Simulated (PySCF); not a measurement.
Compound: C₆H₄BrNO₂.
SMILES: `[O-][N+](c1ccc(Br)cc1)=O`

Computed with PBE0-D3(BJ)/def2-SVP geometry optimisation, gas phase (PySCF 2.14.0).

Take the most abundant isotopes and a rigid rotor. 

(1) What are A, B and C (GHz)?

(2) Classify the top.

(3) Is it planar, by Δ = Ic − Ia − Ib?

(4) Which lines would a microwave search look for?

(5) Estimate the classical rotational partition function at 10 K, 100 K and 500 K.

Answers

(1) Ia = 126.69, Ib = 1335.64, Ic = 1462.33 u·Å²; 505379 MHz·u·Å²/I gives 3989, 378.4 and 345.6 MHz, that is A = 3.9890, B = 0.3784, C = 0.3456 GHz.

(2) A near-prolate asymmetric top. Ray's parameter κ = (2B − A − C)/(A − C) = -0.982; −1 is the prolate and +1 the oblate limit.

(3) Planar: Δ = Ic − Ia − Ib = 0.00 u·Å². For a rigid frame Δ = −2 Σ m c², so it vanishes when all atoms lie in the ab plane; here none is more than 0.01 Å from it.

(4) The dipole components are |μa| = 3.13 D, |μb| = 0.00 D, |μc| = 0.00 D; the symmetry axis of this C2v structure is a, so μb and μc vanish by symmetry and there are no b-type or c-type lines. Some lines, for components of 0.1 D or more:

| type | branch | J(Ka,Kc) | MHz | lower level (cm⁻¹) |
| --- | --- | --- | --- | --- |
| a | Q | 4(1,3) ← 4(1,4) | 328 | 0.357 |
| a | R | 1(0,1) ← 0(0,0) | 724 | 0.000 |
| a | R | 2(1,2) ← 1(1,1) | 1415 | 0.145 |
| a | R | 2(0,2) ← 1(0,1) | 1448 | 0.024 |
| a | R | 2(1,1) ← 1(1,0) | 1481 | 0.146 |
| a | R | 3(1,3) ← 2(1,2) | 2123 | 0.192 |
| a | R | 3(0,3) ← 2(0,2) | 2171 | 0.072 |
| a | R | 3(2,2) ← 2(2,1) | 2172 | 0.556 |
| a | R | 3(2,1) ← 2(2,0) | 2173 | 0.556 |
| a | R | 3(1,2) ← 2(1,1) | 2221 | 0.195 |
| a | R | 4(1,4) ← 3(1,3) | 2830 | 0.263 |
| a | R | 4(0,4) ← 3(0,3) | 2894 | 0.145 |
| a | R | 4(2,3) ← 3(2,2) | 2896 | 0.629 |
| a | R | 4(3,2) ← 3(3,1) | 2896 | 1.234 |
| a | R | 4(3,1) ← 3(3,0) | 2896 | 1.234 |
| a | R | 4(2,2) ← 3(2,1) | 2898 | 0.629 |
| a | R | 4(1,3) ← 3(1,2) | 2961 | 0.269 |

(5) Point group C2v, symmetry number σ = 2; q = (√π/σ)·√((kT/h)³/(ABC)), k/h = 20836.6 MHz/K: 3690 at 10 K, 117000 at 100 K, 1300000 at 500 K.

PBE0-D3(BJ)/def2-SVP frequencies: not computed here. No vibrational averaging or centrifugal distortion is included, and the geometry carries the error of its method. Quadrupole hyperfine structure (14N, 79Br) is left out.

Conformer computed: `[O:1]=[N+:2]([O-:3])[c:4]1[cH:5][cH:6][c:7]([Br:8])[cH:9][cH:10]1`: O1–N2–C4–C5 0°.

The PBE0-D3(BJ)/def2-SVP geometry optimisation behind this (14 atoms in its input) took 3.9 min of wall time on one thread of Arm Neoverse V1, with a peak memory of 0.8 GiB. The host was shared with other jobs.
